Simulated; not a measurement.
Calculated with an electronic-structure code (gas phase, PBE0-D4/def2-TZVP geometries, no zero-point term in ΔE). CCSD(T)/CBS is the MP2 limit (def2-TZVPP, def2-QZVPP) plus CCSD(T) − MP2 in def2-TZVPP, frozen cores. DFT in def2-TZVPP. B3LYP here is the variant with VWN-RPA as its local correlation; programs differ in this. For Ge outer-core shells are correlated without core-valence functions, which leaves a few kJ/mol of doubt a bond. Scalar relativity is left out up to krypton. Each species was taken in one conformer, which may not be the lowest.

`CO[SiH2]S[SiH2]O` + `F[SiH2][GeH3]` → `CO[SiH2][GeH3]` + `O[SiH2]S[SiH2]F`  (redistribution)

`CO[SiH2]S[SiH2]O`:

```xyz
14

C    -1.955    0.818    0.027
O    -0.997    0.164    0.842
Si   -0.430   -1.343    0.473
S     0.715   -1.314   -1.319
Si    2.190    0.071   -0.587
O     1.509    1.463   -0.059
H    -2.845    0.195   -0.111
H    -2.248    1.742    0.526
H    -1.536    1.058   -0.955
H    -1.552   -2.285    0.242
H     0.401   -1.712    1.640
H     3.074    0.397   -1.725
H     2.940   -0.605    0.502
H     0.733    1.351    0.503
```

`F[SiH2][GeH3]`:

Z-matrix (Å, degrees):
```
Si
Ge 1 2.380
F 1 1.606 2 109.6
H 1 1.485 2 111.2 3 -119.0
H 1 1.486 2 111.2 3 119.0
H 2 1.539 1 108.9 3 179.7
H 2 1.536 1 110.9 3 60.3
H 2 1.536 1 110.9 3 -60.9
```

`CO[SiH2][GeH3]`:

Z-matrix (Å, degrees):
```
C
O 1 1.408
H 1 1.091 2 108.2
H 1 1.096 2 111.6 3 119.2
H 1 1.096 2 111.6 3 -119.3
Si 2 1.646 1 122.8 3 177.1
Ge 6 2.388 2 112.4 1 62.4
H 6 1.483 2 106.0 1 -176.9
H 6 1.493 2 110.4 1 -58.5
H 7 1.540 6 111.7 2 -61.8
H 7 1.538 6 111.6 2 59.1
H 7 1.539 6 109.8 2 179.0
```

`O[SiH2]S[SiH2]F`:

Z-matrix (Å, degrees):
```
Si
S 1 2.144
O 1 1.639 2 112.9
H 1 1.483 2 104.0 3 121.7
H 1 1.477 2 110.6 3 -117.5
Si 2 2.119 1 98.0 3 77.8
H 3 0.959 1 118.1 2 55.7
F 6 1.597 2 110.7 1 87.2
H 6 1.479 2 110.8 1 -31.6
H 6 1.478 2 107.7 1 -155.4
```

Task: Is it downhill or uphill in electronic energy at CCSD(T)/CBS, and by how much? (Best estimate.)

Result: the program gave: Uphill: ΔE = +2.5 kcal/mol.

Task: What do these levels give: PBE0-D4, B3LYP-D4, ωB97M-V, B2PLYP, PBE, PBE0, SCS-MP2/def2-TZVPP, HF/def2-QZVPP, MP2/def2-QZVPP, SCS-MP2/def2-QZVPP, MP2/CBS(def2), CCSD/CBS(def2)? (An estimate is asked.)

Result: The calculation gave: PBE0-D4 2.6, B3LYP-D4 2.8, ωB97M-V 2.8, B2PLYP 2.0, PBE 1.9, PBE0 1.8, SCS-MP2/def2-TZVPP 2.3, HF/def2-QZVPP 0.3, MP2/def2-QZVPP 2.6, SCS-MP2/def2-QZVPP 2.2, MP2/CBS(def2) 2.6, CCSD/CBS(def2) 2.0 kcal/mol.

Largest T1 diagnostic among the species: 0.012.

In def2-TZVPP, CCSD(T) changes the Hartree–Fock value by +2.2 kcal/mol (the triples alone add +0.4 kcal/mol) and MP2 changes it by +2.4 kcal/mol. The D4 term adds +1.4 kcal/mol with B3LYP and +0.8 kcal/mol with PBE0; it sums over pairs of atoms, weighted by their polarisabilities, and B3LYP, whose exchange is more repulsive, gets the larger term.

Wall-clock times of runs on species here (8 to 14 atoms): PBE0-D4/def2-TZVPP single point (4 runs), 2 to 3.7 s each on 2 to 4 threads, plus one NVIDIA H100 GPU for one of the runs; B3LYP-D4/def2-TZVPP single point (4 runs), 2.5 to 6 s each on 2 to 4 threads, plus one NVIDIA H100 GPU for one of the runs; wB97M-V/def2-TZVPP single point (4 runs), 3.4 to 14 s each on 2 to 4 threads, plus one NVIDIA H100 GPU for one of the runs; MP2/def2-QZVPP single point (4 runs), 5.5 to 29 s each on 2 to 4 threads, plus one NVIDIA H100 GPU for one of the runs; CCSD(T)/def2-TZVPP single point (4 runs), 6.5 s to 3.8 min each on 2 to 4 threads, plus one NVIDIA H100 GPU for one of the runs; PBE0-D4/def2-TZVP vibrational analysis (3 runs), 70 s to 2.8 min each on 2 to 4 threads. They ran on AMD EPYC 7R13 or Arm Neoverse V1 (where recorded). Some hosts and some GPUs were shared with other jobs. The program was a development build.
